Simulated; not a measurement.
## Redistribution: C3H2F4 + CH3Cl → C3H3F3 + CH2ClF

Species: C3H2F4 `F/C=C(\F)C(F)F`, singlet; CH3Cl (chloromethane) `CCl`, singlet; C3H3F3 `F/C=C/C(F)F`, singlet; CH2ClF `FCCl`, singlet. The partners trade F for H; both sit on C, so the bond types are kept.

Shapes, held fixed at every level: PBE0-D4/def2-TZVP. Flexible molecules stand in one conformer, not always the lowest. Programs: an electronic-structure code. The zero-point and thermal change to 298 K, harmonic and unscaled (PBE0-D4/def2-TZVP), is +1.3 kJ/mol.

```
                level                    kind  ΔH(298 K) (kJ/mol)  less CCSD(T)/CBS estimate core time (sum over the molecules)
 r2SCAN-D4/def2-TZVPP                meta-GGA               -14.7                       +2.9                               39 s
r2SCAN0-D4/def2-TZVPP           global hybrid               -15.2                       +2.4                               38 s
   wB97M-V/def2-TZVPP  range-separated hybrid               -16.0                       +1.6                               83 s
    B2PLYP/def2-TZVPP           double hybrid               -17.8                       -0.2                               44 s
         MP2/def2-SVP     perturbation theory               -18.0                       -0.4                                  –
        CCSD/def2-SVP   coupled cluster or CI               -16.7                       +0.9                                  –
   CCSD(T)/def2-TZVPP   coupled cluster or CI               -17.1                       +0.5                             29 min
 CCSD(T)/CBS estimate   coupled cluster or CI               -17.6                        0.0                             32 min
```

The highest level, CCSD(T)/CBS estimate, gives ΔH(298 K) = -17.6 kJ/mol; the levels span -18.0 to -14.7. The column of differences is taken from that level and isn't an error. No measured value is set beside it here. The CBS estimate extrapolates MP2 from def2-TZVPP and def2-QZVPP and adds CCSD(T) − MP2 in the triple-zeta set, cores frozen. Core time is wall time times threads, on shared x86 and Arm servers, and rough.

Run times: 28 of the runs behind this (inputs of 5 to 9 atoms) took 0.35 s to 5.1 min of wall time each (median 3.8 s), on 2 to 4 threads of Arm Neoverse V1 or Arm Neoverse V2 (where recorded). Among them: CCSD(T)/def2-SVP single point (4 runs), 0.35 to 11 s each; r2SCAN0-D4/def2-TZVPP single point (4 runs), 1.2 to 4.5 s each; r2SCAN-D4/def2-TZVPP single point (4 runs), 1.4 to 4.3 s each; wB97M-V/def2-TZVPP single point (4 runs), 2.4 to 10 s each; PBE0-D4/def2-TZVP vibrational analysis (4 runs), 9.5 s to 2.4 min each; CCSD(T)/def2-TZVPP single point (4 runs), 2.4 s to 5.1 min each. This isn't a like-for-like benchmark. Some hosts were shared, and the program was a development build.
